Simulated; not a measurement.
Relaxation path of Ge2H10Si2 (intended: SMILES [SiH3][GeH]([SiH3])[GeH3]) (H5 moved onto Si3). Level of theory: B3LYP (VWN5)/def2-TZVP, restricted.

SMILES: [SiH3][GeH]([SiH3])[GeH3]
```xyz
14

Si    -0.2343     2.4455     0.3665
Ge    -0.3014     0.3609    -0.6300
Si    -1.8028    -0.9759     0.5110
Ge     1.8724    -0.6313    -0.5255
H     -0.3633    -0.9942     0.2136
H      0.7272     3.2972    -0.3489
H      0.1851     2.2985     1.7680
H     -0.7428     0.5008    -2.1091
H     -3.1385    -0.3636     0.4582
H     -1.8420    -2.3070    -0.1122
H     -1.3728    -1.1000     1.9115
H      2.3002    -0.7647     0.9582
H      2.8845     0.2686    -1.2792
H      1.8286    -2.0346    -1.1819
```
Charge 0, spin multiplicity 1.

Energy above the end point at the optimiser's evaluations (trial steps that it rejected included):

(evaluation, kcal/mol): (1, 70.54); (8, 4.87); (14, 0.37); (21, 0.13); (27, 0.08); (34, 0.06); (40, 0.04); (47, 0.02); (53, 0.01); (60, 0.01); (66, 0.00); (73, 0.00)

Distances along the way (Å):

```
evaluation  Ge2–H5  Si1–H5  Ge2–Si3  Ge2–H6
----------  ------  ------  -------  ------
1             1.60    3.45     2.31    3.12
15            3.18    4.67     4.22    1.78
29            3.63    4.92     4.84    1.76
44            3.47    4.89     4.77    1.76
58            3.29    4.81     4.66    1.77
73            3.29    4.83     4.69    1.77
```

Outcome: it ends as a complex of Ge2H6Si + H4Si (closest contact Ge2···H5 3.3 Å); very flat minimum (lowest mode 10 cm⁻¹; its symmetry is not resolved) (C1). Distances between the pieces and their soft modes are only loosely converged. Another start of this set ends 52.0 kcal/mol lower at this level (the intended structure, SMILES [SiH3][GeH]([SiH3])[GeH3]; Cs).
